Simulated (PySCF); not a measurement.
Isomers of C4H5F2N, one GFN2-xTB conformer each. Single-point energies are computed at PBE0/pcSseg-1 (PySCF, gas phase, no added dispersion term), electronic only.

| SMILES | GFN2-xTB relative energy (kJ/mol) |
| --- | --- |
| [H]/N=C1\CCC1(F)F | 0.0 |
| [H]/N=C(\C=C)C(F)F | 54.9 |

Conformers: `[H]/[N:4]=[C:3](\[CH:2]=[CH2:1])[CH:5]([F:6])[F:7]` with C1–C2–C3–N4 180°, C2–C3–C5–F6 -59°.

Q: What does PBE0/pcSseg-1 give for the same structures?

A: 
| SMILES | PBE0/pcSseg-1 E (Eh) | PBE0/pcSseg-1 (kJ/mol) | GFN2-xTB (kJ/mol) | point group |
| --- | --- | --- | --- | --- |
| [H]/N=C1\CCC1(F)F | -409.35242 | 0.0 | 0.0 | Cs |
| [H]/N=C(\C=C)C(F)F | -409.35188 | 1.4 | 54.9 | Cs |

Both levels put the same isomer lowest. As drawn, the lower has a four-membered ring, which the higher lacks; the higher has a C=C bond outside aromatic rings, which the lower lacks. Neighbours about 10 kJ/mol apart or less ([H]/N=C1\CCC1(F)F and [H]/N=C(\C=C)C(F)F) can change places with a better method, another conformer or zero-point energy.

Q: Which frontier levels, dipoles and rotational constants go with these structures?

A: 
```csv
SMILES,"HOMO (eV, PBE0/pcSseg-1)",LUMO (eV),dipole (D),"A, B, C (MHz)"
[H]/N=C1\CCC1(F)F,-7.77,-1.07,4.12,"3564, 2702, 2164"
[H]/N=C(\C=C)C(F)F,-8.16,-1.75,2.35,"3128, 2627, 1910"
```

Of two timed runs behind this (PBE0/pcSseg-1 NMR shielding; inputs of 12 atoms), the shorter took 13 s of wall time and the longer 18 s, on one thread of Arm Neoverse V1. The hosts were shared with other jobs.
